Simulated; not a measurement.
Values are calculated unless marked as measured or tabulated.
All-electron atom: U3+ in [Rn] 5f3.

Code: a radial shooting solver on a logarithmic mesh with Libxc functionals. Model: scalar-relativistic Kohn-Sham, PBE, spin-unpolarised, spherical densities, finite nucleus; Fermi nuclear charge, rms radius 5.8571 fm.

Energy parts (eV):
part                       energy
total                  -760831.43
kinetic                 893496.18
electron-nucleus      -1922745.60
Hartree                 281235.27
exchange-correlation    -12817.28

Orbitals (lengths in bohr, moments of r in powers of bohr; r(90%) holds 90 % of the orbital's charge):
1s: occ. 2; eigenvalue (eV) -115942.5; <r^4> 1.961e-07; r(90%) 0.0253; <r^2> 0.0002620
2s: occ. 2; eigenvalue (eV) -21699.92; <r^4> 0.00002685; r(90%) 0.0896; <r^2> 0.003913
2p: occ. 6; eigenvalue (eV) -18046.38; <r^4> 0.00002441; r(90%) 0.0874; <r^2> 0.003496
3s: occ. 2; eigenvalue (eV) -5496.303; <r^4> 0.0009469; r(90%) 0.217; <r^2> 0.02506
3p: occ. 6; eigenvalue (eV) -4481.345; <r^4> 0.001128; r(90%) 0.228; <r^2> 0.02685
3d: occ. 10; eigenvalue (eV) -3597.283; <r^4> 0.0008712; r(90%) 0.214; <r^2> 0.02236
4s: occ. 2; eigenvalue (eV) -1417.481; <r^4> 0.01915; r(90%) 0.458; <r^2> 0.1157
4p: occ. 6; eigenvalue (eV) -1085.700; <r^4> 0.02658; r(90%) 0.498; <r^2> 0.1350
4d: occ. 10; eigenvalue (eV) -750.6443; <r^4> 0.03345; r(90%) 0.529; <r^2> 0.1474
4f: occ. 14; eigenvalue (eV) -395.5016; <r^4> 0.03872; r(90%) 0.549; <r^2> 0.1472
5s: occ. 2; eigenvalue (eV) -332.4000; <r^4> 0.3470; r(90%) 0.941; <r^2> 0.4976
5p: occ. 6; eigenvalue (eV) -229.8748; <r^4> 0.5726; r(90%) 1.07; <r^2> 0.6332
5d: occ. 10; eigenvalue (eV) -121.6378; <r^4> 1.188; r(90%) 1.29; <r^2> 0.8858
6s: occ. 2; eigenvalue (eV) -70.3748; <r^4> 8.173; r(90%) 2.08; <r^2> 2.397
6p: occ. 6; eigenvalue (eV) -45.5166; <r^4> 18.42; r(90%) 2.55; <r^2> 3.556
5f: occ. 3; eigenvalue (eV) -25.7257; <r^4> 11.73; r(90%) 2.26; <r^2> 2.415

The highest occupied level is 5f at -25.726 eV. The density falls to 0.001 e/bohr^3 at r = 3.60 bohr. The electron density at the nucleus is 6.766e+06 e/bohr^3 (large components only). Summed over all electrons, <r^2> = 52.07 bohr^2, which gives a Langevin (diamagnetic) susceptibility term of -41.2 x 10^-6 cm^3/mol. For comparison, the ionisation energy in NIST's Atomic Spectra Database is 37 eV (measured). In exact Kohn-Sham theory the highest level is minus the ionisation energy, but local and semilocal functionals leave it too shallow, through self-interaction and a potential that decays too fast; potentials with the right tail come closer.

Beside tabulated values, note that spin-unpolarised runs miss the spin-polarisation part of the exchange energy of open shells, and scalar-relativistic runs lack spin-orbit coupling.

The calculation behind this needed 0.22 s (wall time) on one thread (processor not recorded).
